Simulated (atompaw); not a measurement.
# PBEsol PAW (atompaw) dataset for americium (Am), scalar-relativistic all-electron reference.

Am, PAW, made with atompaw 4.2.0.5 (PBEsol, scalar-relativistic). Core [Xe] 4f14 5d10 5f7, reference 6s2 6p6 6d0 7s0 7p0 (charge +2). Waves: 6s (bound): rc 2.30 bohr; 7s (bound, empty): rc 2.90 bohr; 6p (bound): rc 2.55 bohr; 7p (bound, empty): rc 2.90 bohr; 6d (bound, empty): rc 2.90 bohr; 6d channel at 2.15 Ry: rc 2.90 bohr. Local part: troulliermartins scheme with l = 3 at 0 Ry, radius 2.30 bohr. Core correction: smooth core density matched at 1.55 bohr. Augmentation charge: sinc compensation charge, radius 2.85 bohr; PAW radius 2.90 bohr; waves and projectors: custom rrkj gramschmidtortho.

(1) Is a potential produced?

## Answers

(1) No. atompaw 4.2.0.5 stopped with "atompaw: The overlap operator has at least one negative eigenvalue!": the overlap operator built from these waves and projectors is not positive definite.

Run time: the atompaw run behind this lasted 14 s of wall time on one thread (processor not recorded).
